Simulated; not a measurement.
W+, 73 electrons, occupied as [Xe] 4f14 5d4 6s1. Method: Dirac Kohn-Sham, LDA (Slater exchange, Perdew-Wang correlation), spin-unpolarised, spherical densities, finite nucleus; open shells are shared between the two j in proportion to 2j + 1; Fermi nuclear charge, rms radius 5.3658 fm; computed with a radial shooting solver on a logarithmic mesh with Libxc functionals.

Unscreened Slater integrals over Kohn-Sham orbitals (eV). Large and small components are both included. Empty in this configuration: 6p1/2.

F0(5d5/2,5d5/2): 12.403
F2(5d5/2,5d5/2): 6.2618
F4(5d5/2,5d5/2): 4.0698
F0(5d5/2,5d3/2): 12.629
F2(5d5/2,5d3/2): 6.3769
G2(5d5/2,5d3/2): 6.3707
G4(5d5/2,5d3/2): 4.1438
F0(5d5/2,6s1/2): 9.5466
G2(5d5/2,6s1/2): 2.9382
F0(5d5/2,4f7/2): 16.362
F2(5d5/2,4f7/2): 3.5066
F4(5d5/2,4f7/2): 1.6094
G1(5d5/2,4f7/2): 1.3305
G3(5d5/2,4f7/2): 1.1439
G5(5d5/2,4f7/2): 0.88708
F0(5d5/2,6p1/2): 8.0824
G3(5d5/2,6p1/2): 1.4951
F0(5d3/2,5d3/2): 12.869
F2(5d3/2,5d3/2): 6.5096
F0(5d3/2,6s1/2): 9.6333
G2(5d3/2,6s1/2): 2.7687
F0(5d3/2,4f7/2): 16.913
F2(5d3/2,4f7/2): 3.7660
G3(5d3/2,4f7/2): 1.2617
G5(5d3/2,4f7/2): 0.97561
F0(5d3/2,6p1/2): 8.1327
G1(5d3/2,6p1/2): 1.9056
F0(6s1/2,6s1/2): 8.3323
F0(6s1/2,4f7/2): 10.925
G3(6s1/2,4f7/2): 0.32522
F0(6s1/2,6p1/2): 7.3785
G1(6s1/2,6p1/2): 4.7612
F0(4f7/2,4f7/2): 41.044
F2(4f7/2,4f7/2): 19.781
F4(4f7/2,4f7/2): 12.467
F6(4f7/2,4f7/2): 8.9850
F0(4f7/2,6p1/2): 8.9036
G4(4f7/2,6p1/2): 0.20010
F0(6p1/2,6p1/2): 6.7328

The calculation behind this took 0.21 s of wall time on one thread of Intel Xeon Platinum 8488C. The host was shared with other jobs.
